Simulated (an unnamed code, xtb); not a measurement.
Two structures of CH3BClSn+

Structure a: a singlet given by its coordinates. Structure b: a singlet given by its coordinates. Both are isolated ions in the gas phase, relaxed with r2SCAN-D4/def2-SVP.

a (Å):

```xyz
7

C     0.6799    0.4286   -2.4122
B     1.1338   -0.9554   -1.9663
Cl    1.7279   -2.2477   -3.1273
Sn    1.4989   -2.6937   -0.4683
H    -0.3921    0.3201   -2.6872
H     0.7128    1.1790   -1.6084
H     1.1915    0.8023   -3.3138
```

Close contacts (Å): C1–B2 1.52, B2–Cl3 1.84, B2–Sn4 2.32, Cl3–Sn4 2.71, C1–H5 1.11, C1–H6 1.10, C1–H7 1.10.

b (Å):

```xyz
7

C    -0.1747    0.6178    0.9865
B     0.6314   -0.5546    0.4770
Cl    2.3336    0.0060   -0.0575
Sn    0.6473    2.0115   -0.5763
H    -1.2521    0.5180    1.1746
H     0.3236    1.1759    1.8088
H     0.3501   -1.6643    0.1366
```

Close contacts (Å): C1–B2 1.51, C1–Sn4 2.25, B2–Cl3 1.87, Cl3–Sn4 2.67, C1–H5 1.10, C1–H6 1.11, B2–H7 1.19.

Runs give these differences E(b) − E(a): GFN2-xTB −19.2 kcal/mol; HF/STO-3G −17.3 kcal/mol (at GFN2-xTB geometries); r2SCAN-D4/def2-SVP//GFN2-xTB −10.2 kcal/mol.

Task: Estimate E(b) − E(a) at the level CCSD(T)/def2-SVP + ΔMP2/def2-TZVPP.

Result: Calculated at CCSD(T)/def2-SVP + ΔMP2/def2-TZVPP: E(b) − E(a) = −12.1 kcal/mol, so structure b lies lower.

Level by level:

| level | geometry | E(b) − E(a) (kcal/mol) | departure from the last row (kcal/mol) | job, with rough time for the two |
| --- | --- | --- | --- | --- |
| GFN2-xTB | GFN2-xTB | −19.2 | −7.1 | optimisation |
| HF/STO-3G | GFN2-xTB | −17.3 | −5.3 | single point, 4 s |
| r2SCAN-D4/def2-SVP//GFN2-xTB | GFN2-xTB | −10.2 | +1.9 | single point, 9.6 s |
| r2SCAN-D4/def2-SVP | r2SCAN-D4/def2-SVP | −10.2 | +1.9 | optimisation, 3.5 min |
| HF/def2-SVP | r2SCAN-D4/def2-SVP | −8.7 | +3.3 | part of the CCSD(T) run |
| MP2/def2-SVP | r2SCAN-D4/def2-SVP | −11.1 | +0.9 | part of the CCSD(T) run |
| CCSD(T)/def2-SVP | r2SCAN-D4/def2-SVP | −9.3 | +2.8 | single point |
| CCSD(T)/def2-SVP + ΔMP2/def2-TZVPP | r2SCAN-D4/def2-SVP | −12.1 |  | single point, 66 s |

The levels shown agree on the order. The largest departure from CCSD(T)/def2-SVP + ΔMP2/def2-TZVPP is that of GFN2-xTB, 7.1 kcal/mol. The last row adds to CCSD(T) the change of the MP2 difference between the two basis sets, here −2.8 kcal/mol.

With harmonic frequencies from r2SCAN-D4/def2-SVP (ideal gas, rigid rotor, one conformer each, 298.15 K, 1 atm): the zero-point term adds −0.6 kcal/mol; ΔH is −13.1 and ΔG −11.7 kcal/mol.

The correlated steps freeze 11 core orbitals; the filled d shell of Sn is correlated, in a basis made for valence electrons. Atoms past krypton carry core potentials in the def2 sets, other sets are all-electron and non-relativistic, and no spin–orbit term is included. Programs: unnamed code, xtb 6.7.1; the last row on 1 thread of Intel(R) Xeon(R) Processor @ 2.50GHz (Skylake/Cascade Lake) on a shared host.
